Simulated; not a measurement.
Basis sets compared for CoBr(CO)4 (CoC4BrO4). The state is a singlet with charge 0. Geometry PBE0-D4/def2-SVP. The program on 4 threads of Arm Neoverse V2 on a shared host; times are rough, and most runs start from earlier orbitals.

Cartesian coordinates in Å:
```
Co -0.0594 -0.0689 -0.0165
Br -1.6146 -1.8531 -0.4214
C 1.0818 1.2388 0.2782
O 1.8188 2.0831 0.4683
C -1.5336 0.9366 0.3301
O -2.4833 1.5236 0.5383
C 0.4567 -0.3312 -1.7395
O 0.7449 -0.5314 -2.8197
C 0.6048 -1.1454 1.2890
O 0.9839 -1.8520 2.0932
```

Binding counts from free atoms (Co quartet, Br doublet, C triplet, O triplet) in the same basis, without a counterpoise term.

| level | functions | energy (Eh) | HOMO (eV) | LUMO (eV) | binding per atom (eV) | wall time |
| --- | --- | --- | --- | --- | --- | --- |
| PBE-D4/def2-SVP | 175 | -4408.4812 | -5.96 | -3.78 | 5.84 | 2.4 s |
| PBE-D4/def2-TZVP | 341 | -4409.5185 | -6.22 | -4.03 | 5.69 | 5.5 s |
| r2SCAN-D4/def2-TZVP (with forces) | 341 | -4410.3384 | -6.48 | -3.96 | 5.38 | 13 s |
| PBE0-D4/def2-SVP | 175 | -4408.4816 | -7.24 | -2.40 | 5.30 | 4.4 s |
| PBE0-D4/def2-TZVP | 341 | -4409.5154 | -7.43 | -2.60 | 5.22 | 14 s |

Task: Estimate the rows for PBE-D4/def2-TZVPD, r2SCAN-D4/def2-TZVPD, PBE0-D4/def2-TZVPD.

Result: 
| level | functions | energy (Eh) | HOMO (eV) | LUMO (eV) | binding per atom (eV) | wall time |
| --- | --- | --- | --- | --- | --- | --- |
| PBE-D4/def2-TZVPD | 413 | -4409.5208 | -6.26 | -4.07 | 5.68 | 9.5 s |
| r2SCAN-D4/def2-TZVPD | 413 | -4410.3400 | -6.50 | -3.98 | 5.37 | 18 s |
| PBE0-D4/def2-TZVPD | 413 | -4409.5172 | -7.46 | -2.64 | 5.21 | 22 s |
